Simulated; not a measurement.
Task: Valence configurations of the einsteinium ion Es3+ (all share [Rn]). Calculated with a radial shooting solver on a logarithmic mesh with Libxc functionals: scalar-relativistic Kohn-Sham, BLYP, spin-polarised, spherical densities, point nucleus; open shells are filled with parallel spins first (spin-orbit coupling, left out, can overturn this in heavy ions). Order these by energy: 5f10; 5f8 6d1 7s1; 5f8 6d1 7p1; 5f9 6d1; 5f9 7s1; 5f7 6d2 7s1; 5f9 7p1; 5f8 7s2; 5f6 7p4; 5f8 7p2.

Result: From the lowest, in eV above it: 5f10 0.000; 5f9 7s1 9.635; 5f9 6d1 9.700; 5f9 7p1 17.449; 5f8 6d1 7s1 22.439; 5f8 7s2 24.536; 5f8 6d1 7p1 30.688; 5f7 6d2 7s1 37.764; 5f8 7p2 40.473; 5f6 7p4 112.18. NIST lists [Rn] 5f10 as the ground configuration; this level of theory agrees among the configurations tried. The energies are those of spherical high-spin densities, not of single terms.

Timing: 10 timed runs behind this needed 0.48 to 0.52 s of wall time each (median 0.51 s), on one thread (processor not recorded).
